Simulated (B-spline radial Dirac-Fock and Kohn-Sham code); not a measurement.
## Magnetic form factor of the 5d shell of Sg³⁵⁺

System: Sg³⁵⁺, configuration [Xe] 4f14 5d3 (predicted ground configuration).

Input file task.json (cfg lists n, l and occupation; rrms is the nuclear radius in fm):

```json
{"items": [{
  "Z": 106,
  "q": 35,
  "cfg": [[1, 0, 2], [2, 0, 2], [2, 1, 6], [3, 0, 2], [3, 1, 6], [3, 2, 10], [4, 0, 2], [4, 1, 6], [4, 2, 10], [4, 3, 14], [5, 0, 2], [5, 1, 6], [5, 2, 3]],
  "A": 269,
  "rrms": 5.9666,
  "do": ["scatter"],
  "s": [0.0, 0.06, 0.07, 0.09, 0.11, 0.13, 0.16, 0.2, 0.25, 0.31, 0.38, 0.47, 0.57, 0.71, 0.87, 1.07, 1.32, 1.62, 1.99, 2.46, 3.02, 3.72, 4.58],
  "pz": [0, 0.1, 0.2, 0.3, 0.4, 0.5, 0.6, 0.8, 1.0, 1.2, 1.4, 1.6, 1.8, 2.0, 2.5, 3.0, 4.0, 5.0, 7.0, 10.0, 15.0, 20.0, 30.0, 40.0, 60.0, 100.0],
  "hv_scatter": [1000, 2000, 8047.8, 10000, 17479.3, 20000, 50000, 100000]
}]}
```

Run with: `python xray_run.py task.json out`

Model: Dirac-Fock orbitals of the configuration average with a finite nucleus. Program: a radial atomic solver. ⟨j_K⟩ is the integral of the 5d radial density with the spherical Bessel function j_K(4πsr), s = sin θ/λ.

| s (Å⁻¹) | ⟨j0⟩ | ⟨j2⟩ | ⟨j4⟩ |
| --- | --- | --- | --- |
| 0 | 1.0000 | 0.0000 | 0.0000 |
| 0.06 | 0.9902 | 0.0039 | 0.0000 |
| 0.07 | 0.9867 | 0.0053 | 0.0000 |
| 0.09 | 0.9780 | 0.0088 | 0.0000 |
| 0.11 | 0.9673 | 0.0130 | 0.0001 |
| 0.13 | 0.9546 | 0.0180 | 0.0001 |
| 0.16 | 0.9319 | 0.0269 | 0.0003 |
| 0.2 | 0.8953 | 0.0411 | 0.0006 |
| 0.25 | 0.8404 | 0.0619 | 0.0014 |
| 0.31 | 0.7637 | 0.0901 | 0.0032 |
| 0.38 | 0.6634 | 0.1251 | 0.0068 |
| 0.47 | 0.5261 | 0.1689 | 0.0145 |
| 0.57 | 0.3760 | 0.2093 | 0.0275 |
| 0.71 | 0.1943 | 0.2412 | 0.0527 |
| 0.87 | 0.0520 | 0.2359 | 0.0864 |
| 1.07 | -0.0231 | 0.1793 | 0.1221 |
| 1.32 | -0.0101 | 0.0828 | 0.1356 |

Radial moments of the shell: ⟨r²⟩ = 0.3717, ⟨r⁴⟩ = 0.1909, ⟨r⁶⟩ = 0.1232 in powers of bohr.

Values without a named source are computed, but for edge energies of neutral atoms, which are taken from tables.
